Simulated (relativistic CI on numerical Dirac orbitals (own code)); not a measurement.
# Slater and spin-orbit integrals, Ra LIV

Computed by Dirac-Coulomb-Breit CI, KLI orbitals optimised for each configuration, model QED, unscaled Slater integrals (own radial code, finite nucleus).

Slater integrals F^k, G^k are unscaled and averaged over j, outside the closed core [Ar] 3d10; ζ comes from projecting the Hamiltonian with its Breit term on Σ l·s of the shell.

- 4s2.4p5: ζ(4p) = 1.2829e+06 cm⁻¹; <r>(4p) = 0.3212, <r^2>(4p) = 0.1171 (bohr units).
- 4s2.4p4.4d: F^2(4p,4p) = 313980, ζ(4p) = 1.2842e+06, F^2(4p,4d) = 310570, G^1(4p,4d) = 380910, G^3(4p,4d) = 245040, ζ(4d) = 158810 cm⁻¹; <r>(4p) = 0.3212, <r^2>(4p) = 0.1171, <r>(4d) = 0.3189, <r^2>(4d) = 0.1165 (bohr units).
- 4s2.4p4.4f: F^2(4p,4p) = 313830, ζ(4p) = 1.2812e+06, F^2(4p,4f) = 317390, G^2(4p,4f) = 236610, G^4(4p,4f) = 177580, ζ(4f) = 32292 cm⁻¹; <r>(4p) = 0.3214, <r^2>(4p) = 0.1173, <r>(4f) = 0.2918, <r^2>(4f) = 0.09578 (bohr units).

Averages of the first 10 configurations, taken without configuration mixing, which lowers the lowest level and can move excited configurations by several eV; other configurations of the list can lie among them:

```csv
Configuration,Parity,States,Average energy above the lowest level (eV)
4s2.4p5,odd,6,81.1
4s.4p6,even,2,397.0
4s2.4p4.4d,even,150,401.1
4s2.4p4.4f,odd,210,671.7
4s.4p5.4d,odd,120,710.8
4s.4p5.4f,even,168,981.8
4s2.4p3.4d.4f,even,2800,992.7
4p6.4d,even,10,1034.6
4s.4p4.4d2,even,1350,1028.8
4p6.4f,odd,14,1305.9
```

The calculation behind this took 2.1 s of wall time on one thread of Intel Xeon Platinum 8375C (Ice Lake). The host was shared with other jobs.
